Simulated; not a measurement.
Compare A (`C=CC(=O)OCC`) with its isomer B (`COC(=O)C1CC1`).

Program: an electronic-structure code. Geometries: PBE0-D4/def2-TZVP. ΔE: electronic, gas phase. CBS: MP2 limit from def2 TZ/QZ plus the TZ coupled-cluster correction, frozen cores. Functionals use def2-TZVPP. One conformer a species, not always the lowest.

(1) Which is lower in electronic energy at CCSD(T)/CBS, and by how much? (An estimate is asked.)

(2) Give E(B) − E(A) in kJ/mol with CCSD/def2-TZVPP, PBE-D4, PBE0-D4, CCSD(T)/def2-TZVPP, MP2/def2-TZVPP, ωB97M-V, HF/def2-TZVPP. (Estimate.)

Largest T1 diagnostic: 0.014.

## Answers

(1) The program gave: A, by 30.1 kJ/mol.

(2) Computed: CCSD/def2-TZVPP 26.9, PBE-D4 20.8, PBE0-D4 12.9, CCSD(T)/def2-TZVPP 28.7, MP2/def2-TZVPP 16.2, ωB97M-V 21.8, HF/def2-TZVPP 38.1. None reverses the order clearly.

In def2-TZVPP, CCSD(T) changes the Hartree–Fock value by −9.4 kJ/mol (the triples alone add +1.8 kJ/mol) and MP2 changes it by −21.9 kJ/mol. From PBE to PBE0 (25 % exact exchange), in def2-TZVPP and without D4, E(B) − E(A) moves by −7.9 kJ/mol.

Wall-clock times of runs on species here (15 atoms): PBE0-D4/def2-TZVPP single point (2 runs), 2.4 to 2.5 s each; PBE0-D4/def2-TZVP vibrational analysis, 4.7 min. They ran on one NVIDIA H100 GPU, with 2 threads of AMD EPYC 7R13. The hosts and some GPUs were shared, and the program was a development build.
